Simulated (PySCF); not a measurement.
Spectra and structures to be paired. Level of theory: PySCF 2.14.0, density-fitted response routines, TDDFT PBE0/def2-SVPD, vertical, gas phase, core orbitals frozen in the response. Geometries: GFN2-xTB; one conformer of each isolated species. Triplets are in the Tamm–Dancoff approximation. Ions are computed without counter-ions or solvent.

A. `C=CCCC#[O+]`
B. `[H]/N=C(/C)CCS[SiH3]`
C. `CC(=O)c1cc(F)on1`
D. `O=C(O)/C=C/C(F)(Cl)Cl`
E. `N#CC1C(=O)CCC1=O`

Lowest singlet levels (six at most, fewer where fewer were computed) with oscillator strengths:

1. 320 nm (f 0.001); 281 nm (f 0.003); 230 nm (f 0.003); 209 nm (f 0.017); 182 nm (f 0.006); 182 nm (f 0.006); T1 3.42 eV
2. 241 nm (f 0.005); 227 nm (f 0.002); 217 nm (f 0.015); 198 nm (f 0.008); 196 nm (f 0.019); 189 nm (f 0.011); T1 4.40 eV
3. 318 nm (f 0.000); 236 nm (f 0.030); 218 nm (f 0.003); 190 nm (f 0.000); 189 nm (f 0.189); 168 nm (f 0.256); T1 3.34 eV
4. 269 nm (f 0.000); 219 nm (f 0.151); 209 nm (f 0.213); 199 nm (f 0.008); 194 nm (f 0.042); 188 nm (f 0.003); T1 3.67 eV
5. 350 nm (f 0.001); 332 nm (f 0.088); 215 nm (f 0.036); 214 nm (f 0.003); 188 nm (f 0.008); 184 nm (f 0.006); T1 3.24 eV

Task: Which spectrum belongs to which structure?

Result: 1 = E, 2 = B, 3 = C, 4 = D, 5 = A.
- A: S1 at 3.54 eV, HOMO→LUMO+1 (90%), HOMO→LUMO (10%); Löwdin shares by element: HOMO carbon 83% or more (atoms not listed hold the other 17%); LUMO (one of a set within 0.03 eV) carbon 60% or more, oxygen 31%; HOMO -12.18 and LUMO -7.68 eV.
- B: S1 at 5.15 eV, HOMO→LUMO (51%), HOMO-1→LUMO (38%); Löwdin shares by element: HOMO sulfur 60%, nitrogen 9%, silicon 8%, carbon 7% or more (atoms not listed hold the other 17%); LUMO carbon 30% or more, nitrogen 24%, sulfur 15% (atoms not listed hold the other 32%); HOMO -6.95 and LUMO -0.33 eV.
- C: S1 at 3.90 eV, HOMO→LUMO (96%); Löwdin shares by element: HOMO oxygen 63% or more, carbon 31% or more; LUMO carbon 36% or more, oxygen 23% or more, nitrogen 20% (atoms not listed hold the other 21%); HOMO -8.08 and LUMO -2.14 eV; point group Cs, 2 of its 6 listed states under f = 0.0005.
- D: S1 at 4.60 eV, HOMO→LUMO (96%); Löwdin shares by element: HOMO oxygen 79%, carbon 16% or more; LUMO carbon 59% or more, oxygen 10% or more (atoms not listed hold the other 30%); HOMO -8.74 and LUMO -2.42 eV; point group Cs, 1 of its 6 listed states under f = 0.0005.
- E: S1 at 3.88 eV, HOMO→LUMO (91%); Löwdin shares by element: HOMO oxygen 55%, carbon 19% or more (atoms not listed hold the other 26%); LUMO carbon 34% or more, oxygen 27% (atoms not listed hold the other 38%); HOMO -8.00 and LUMO -2.30 eV; point group Cs.
C and E have S1 within 0.03 eV of each other; their strongest listed levels stand at 7.36 eV (f 0.256) and 5.93 eV (f 0.017).

Run times: 5 timed runs behind this (TDDFT PBE0/def2-SVPD; inputs of 12 to 18 atoms) needed 34 s to 1.8 min of wall time each (median 60 s), on one thread of various AMD EPYC, Arm Neoverse and Intel Xeon processors. The hosts were shared with other jobs.
